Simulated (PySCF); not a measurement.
Ligand exchange on a metal centre used in film growth or etching (Hf CH3-Br). Gas-phase values, no solvent. One relaxed conformer stands for each flexible species; it need not be the lowest.

Level of theory: B3LYP-D3(BJ)/def2-TZVP // r2SCAN-D4/def2-SVP in PySCF. B3LYP has the VWN-RPA correlation part, as in Gaussian. 

```
species                                      HOMO (eV)  LUMO (eV)
-------------------------------------------  ---------  ---------
0 of 4 CH3 replaced by Br                        -7.16      -0.65
1 of 4 CH3 replaced by Br ([Hf(CH3)3(Br)])       -7.56      -1.38
2 of 4 CH3 replaced by Br ([Hf(CH3)2(Br)2])      -7.93      -1.81
3 of 4 CH3 replaced by Br ([Hf(CH3)(Br)3])       -8.36      -2.22
4 of 4 CH3 replaced by Br ([Hf(Br)4])            -8.63      -2.61
```
